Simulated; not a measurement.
```yaml
crystal:
  periodic: [false, false, false]
  atoms:
    - {symbol: Si, position_ang: [0.380193, -0.165304, 0.537006]}
    - {symbol: C, position_ang: [-0.177488, 0.277785, 2.685381]}
    - {symbol: H, position_ang: [0.650871, -0.862128, 2.582170]}
    - {symbol: H, position_ang: [-0.803491, -0.250204, 2.922356]}
    - {symbol: H, position_ang: [0.467901, 1.210832, 2.779412]}
    - {symbol: N, position_ang: [1.691327, -0.180258, -0.103322]}
    - {symbol: C, position_ang: [1.884875, -0.654518, -1.293009]}
    - {symbol: C, position_ang: [2.588608, 0.850941, 0.475047]}
    - {symbol: H, position_ang: [2.282036, -0.226050, -2.099792]}
    - {symbol: H, position_ang: [1.269677, -1.589453, -1.702274]}
    - {symbol: H, position_ang: [2.493909, -1.623523, -0.786834]}
    - {symbol: H, position_ang: [2.503764, 1.427090, 1.446489]}
    - {symbol: H, position_ang: [3.546286, 0.134960, 0.496803]}
    - {symbol: H, position_ang: [2.795269, 1.731818, -0.220047]}
    - {symbol: N, position_ang: [-0.791846, 1.417670, -0.187484]}
    - {symbol: C, position_ang: [-0.696960, 2.135207, -1.313325]}
    - {symbol: C, position_ang: [-2.098842, 2.027992, 0.425396]}
    - {symbol: H, position_ang: [-1.039006, 2.301955, -1.928163]}
    - {symbol: H, position_ang: [0.930411, 1.851373, -1.427716]}
    - {symbol: H, position_ang: [-0.231474, 3.263931, -0.909388]}
    - {symbol: H, position_ang: [-2.138682, 1.455568, 1.761906]}
    - {symbol: H, position_ang: [-1.802122, 3.071049, 0.954189]}
    - {symbol: H, position_ang: [-2.875719, 1.926383, -0.065842]}
    - {symbol: N, position_ang: [-1.039683, -1.504347, 0.254998]}
    - {symbol: C, position_ang: [-0.833255, -2.505999, 0.744912]}
    - {symbol: C, position_ang: [-1.618620, -1.362426, -1.313199]}
    - {symbol: H, position_ang: [-1.631833, -3.218883, 0.655816]}
    - {symbol: H, position_ang: [-0.098192, -2.933210, 1.211404]}
    - {symbol: H, position_ang: [0.209406, -3.418753, -0.244652]}
    - {symbol: H, position_ang: [-1.736738, -0.266872, -1.821361]}
    - {symbol: H, position_ang: [-1.389834, -1.884259, -2.105039]}
    - {symbol: H, position_ang: [-3.155255, -1.858453, -0.919010]}
basis:
  gaussian: {orbitals: def2-SVPD, final_grid: {core_spheres: 8, valence_spheres: 7, degree: 23}}
total_charge: 1
magnetization: {spin_polarized: true, initial_magnetization: 1}
hamiltonian: {xc: {name: PBE0}}
scf: {lower_state_search: off}
```

```sh
$ dft run in.yaml --threads 4 --pin off --events-out ev --progress --plain --max-ram 6963MiB
```

Shortened log:

```
Functional definition: PBE0
3297 factors; their error is unknown
mean field evaluation 1: about -19847.5896 eV, gradient 8.3e1 eV
mean field evaluation 2: about -19694.1802 eV, gradient 1.7e2 eV
mean field evaluation 4: about -19882.7938 eV, gradient 1.8e1 eV
mean field evaluation 8: about -19884.2186 eV, gradient 1.3e0 eV
mean field evaluation 16: about -19884.2322 eV, gradient 2.4e-2 eV
mean field evaluation 32: about -19884.2322 eV, gradient 7.5e-5 eV
mean field -19884.23217920 eV, -730.7320545688 hartree, gradient 5.5e-6 eV, S^2 0.792114; 0 other end points of the search recorded, 0 dependent functions left out
reference -19884.23223360 eV, -730.7320565682 hartree; 49, 48 occupied and 343, 344 virtual orbitals, 3297 factors
Total energy: -19884.23223360 eV, -730.7320565682 hartree
Checks for a lower state left out: stability, starts, cluster_reference, orbital_swaps, neighbouring_geometries, increment
```

Hardware: 4 threads of Arm Neoverse V2 on a shared host. Wall time 32 s, peak host memory 1.6 GiB.
